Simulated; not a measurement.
The gradient vanishes at this geometry of OsH5.

```xyz
6

Os     0.0941     0.0943     0.1292
H      0.4382     0.4176     1.7348
H      1.5414    -0.6483    -0.2038
H     -0.6830     1.5314    -0.1675
H     -1.2928    -0.1132    -0.7362
H     -0.0980    -1.2818    -0.7566
```
Charge 0, spin multiplicity 4.

Question: Is this stationary point a minimum or a saddle point for PBE/def2-TZVP with def2 ECPs, unrestricted? Give the evidence from the Hessian.

Answer: Minimum. Modes (cm⁻¹): 216, 585, 665, 684, 726, 768 (the lowest ones). At this level the state lies 23.0 kcal/mol above the end found at multiplicity 2. At this point <S²> = 3.76.  Spin–orbit coupling is left out, which matters for heavy atoms.
